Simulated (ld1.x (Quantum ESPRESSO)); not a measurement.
# Which change was made? (U, TM)

ld1.x (Quantum ESPRESSO) 7.5 input, shortened:

```
&input
   title='U', zed=92., rel=1, dft='PBE', iswitch=3,
   config='[Rn] 5f2 6d2 7s2 7p0'
 /
 &inputp
   pseudotype=2, tm=.true., lloc=0,
   nlcc=.false.
 /
4
6P  2  1   6.00   0.00  1.95  1.95  0.0
6D  3  2   2.00   0.00  3.60  3.60  0.0
5F  4  3   2.00   0.00  1.55  1.55  0.0
6S  1  0   2.00   0.00  1.50  1.50  0.0
 &test
   configts(1)='5f2 6s2 6p6 6d2 7s2 7p0'
 /
```

Occupied shells without a wave of their own: 7s. They enter only through the test configuration that unscreens the potential.

Cutoffs, loose and tight: the cutoffs (Ry, on a coarse ladder) from which the occupation-weighted sum of valence levels, in a spherical-Bessel basis at the reference potential, stays within 10 and 1 mRy of its value at 400 Ry. They do not see the model core or the augmentation charge, which bear on the density cutoff. Test errors are all-electron minus pseudo excitation energies from the reference, over the configurations 5f3 6s2 6p6 6d1 7s2 7p0; 5f3 6s2 6p6 6d1 7s1 7p0; 5f3 6s2 6p6 6d1 7s0 7p0; 5f3 6s2 6p6 6d1 7s1 7p1; 5f2 6s2 6p6 6d0 7s0 7p0; 5f3 6s2 6p6 6d1 7s0 7p2; 5f2 6s2 6p6 6d1 7s2 7p0; variants that change the core or the reference have their own tests. The largest error is taken over the tests solved by every variant that gives reliable tests at all: 5f2 6s2 6p6 6d1 7s2 7p0; 5f3 6s2 6p6 6d1 7s0 7p0; 5f3 6s2 6p6 6d1 7s0 7p2.

The base gives: outcome: generated; cutoff, loose: 100 Ry; cutoff, tight: 110 Ry; bound ghosts: none; largest test error (meV): -282.

Question: After one change the result is: outcome: generated; cutoff, loose: 90 Ry; cutoff, tight: 100 Ry; bound ghosts: s, p; largest test error (meV): -528. Which change was it?
A. core [Rn], valence charge 6; reference 5f3 6d2 7s1 7p0; waves now 7s (bound): rc 2.60 bohr; 7p (bound): rc 3.20 bohr; 6d (bound): rc 4.05 bohr; 5f (bound): rc 1.80 bohr; local potential all-electron potential smoothed inside 1.80 bohr (lloc = -2); core correction a·sin(br)/r model core, default radius (core density twice the valence density)
B. type PAW; waves now 6s (bound): rc 1.50 bohr; 7s (bound): rc 1.50 bohr; 6p (bound): rc 1.95 bohr; 7p (bound): rc 1.95 bohr; 6d (bound): rcut 3.15, rcutus 3.60 bohr; 6d channel at 0.95 Ry: rcut 3.15, rcutus 3.60 bohr; 5f (bound): rcut 1.35, rcutus 1.55 bohr; 5f channel at -0.15 Ry: rcut 1.35, rcutus 1.55 bohr; local potential all-electron potential smoothed inside 3.60 bohr (lloc = -1); augmentation BESSEL, radius 1.55 bohr
C. wave 5f (bound): rc 1.55 bohr becomes 5f (bound): rc 1.84 bohr
D. local potential the d channel

Answer: A. The others give: local potential the d channel → outcome: failed: run_pseudo: Errors in PS-KS equation | type PAW; waves now 6s (bound): rc 1.50 bohr; 7s (bound): rc 1.50 bohr; 6p (bound): rc 1.95 bohr; 7p (bound): rc 1.95 bohr; 6d (bound): rcut 3.15, rcutus 3.60 bohr; 6d channel at 0.95 Ry: rcut 3.15, rcutus 3.60 bohr; 5f (bound): rcut 1.35, rcutus 1.55 bohr; 5f channel at -0.15 Ry: rcut 1.35, rcutus 1.55 bohr; local potential all-electron potential smoothed inside 3.60 bohr (lloc = -1); augmentation BESSEL, radius 1.55 bohr → outcome: failed: compute_chi: n is too large | wave 5f (bound): rc 1.55 bohr becomes 5f (bound): rc 1.84 bohr → outcome: generated; cutoff, loose: 80 Ry; cutoff, tight: 100 Ry; bound ghosts: none; largest test error (meV): -260.

Timing: 5 timed runs behind this (2 unconverged or failed) lasted 0.77 to 5.5 s of wall time each (median 4 s), on one thread (processor not recorded).
